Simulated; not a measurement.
Isoelectronic series with 41 electrons, all held in the configuration [Kr] 4d4 5s1, which need not be the ground one along the series. Method: scalar-relativistic Kohn-Sham, r2SCAN, spin-unpolarised, spherical densities, finite nucleus; meta-GGA in the generalised Kohn-Sham scheme; Fermi nuclear charge, rms radius of each element as measured or else 0.836 A^(1/3) + 0.57 fm; computed with a radial shooting solver on a logarithmic mesh with Libxc functionals. Total energies (hartree) and orbital eigenvalues (hartree):

ion,E (hartree),4d,5s,4p
Nb,-3820.11197,-0.10874,-0.14432,-1.30938
In8+,-5861.34348,-5.54199,-3.81943,-8.02650
La16+,-8395.3218,-15.58706,-10.59051,-19.42636
Tb24+,-11445.1428,-29.83351,-20.28489,-35.18198
Ta32+,-15042.5428,-48.22290,-32.97540,-55.32247
Tl40+,-19229.6840,-70.75866,-48.81940,-79.94809
Ac48+,-24062.1436,-97.47005,-68.05069,-109.2003
Bk56+,-29615.6194,-128.4012,-91.00072,-143.2553
Db64+,-35994.9453,-163.6070,-118.1376,-182.3236

4d drops below 5s between Nb and In8+.

Run times: 9 timed runs behind this took 0.09 to 2.8 s of wall time each (median 0.09 s), on one thread of Arm Neoverse V2. The hosts were shared with other jobs.
